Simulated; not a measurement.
`N=C(N)[SiH3]` + `BS` → `BSC(=N)[SiH3]` + NH₃  (substitution at a C–N bond)

Isolated molecules relaxed with PBE0-D4/def2-TZVP; ΔE leaves out vibrations. CCSD(T)/CBS adds triple-zeta CCSD(T) − MP2 to the extrapolated MP2 energy (def2 sets, frozen cores). This one scheme is used for every species. DFT in def2-TZVPP. One conformer a species, not always the lowest.

**Question.** Is it downhill or uphill in electronic energy at CCSD(T)/CBS, and by how much? (Best estimate.)

**Answer.** The program gave: Uphill: ΔE = +0.04 eV.

**Question.** What do these levels give: ωB97M-V, r2SCAN, CCSD(T)/def2-TZVPP, HF/def2-QZVPP, HF/CBS(def2), CCSD/CBS(def2)? (Estimate.)

**Answer.** The program gave: ωB97M-V 0.14, r2SCAN 0.15, CCSD(T)/def2-TZVPP 0.07, HF/def2-QZVPP 0.31, HF/CBS(def2) 0.31, CCSD/CBS(def2) 0.09 eV.

Largest T1 diagnostic among the species: 0.015.

The D4 term adds −0.09 eV with B3LYP and −0.05 eV with PBE0; it sums over pairs of atoms, weighted by their polarisabilities, and B3LYP, whose exchange is more repulsive, gets the larger term. In def2-TZVPP, CCSD(T) changes the Hartree–Fock value by −0.25 eV (the triples alone add −0.05 eV) and MP2 changes it by −0.27 eV.

B3LYP here is the variant with VWN-RPA as its local correlation; programs differ in this.

Wall-clock times of runs on species here (4 to 11 atoms): PBE0-D4/def2-TZVPP single point (4 runs), 0.46 to 6 s each; CCSD(T)/def2-TZVPP single point (4 runs), 1.5 s to 2.7 min each. They ran on 2 to 4 threads of various AMD EPYC, Arm Neoverse and Intel Xeon processors. The hosts were shared, and the program was a development build.
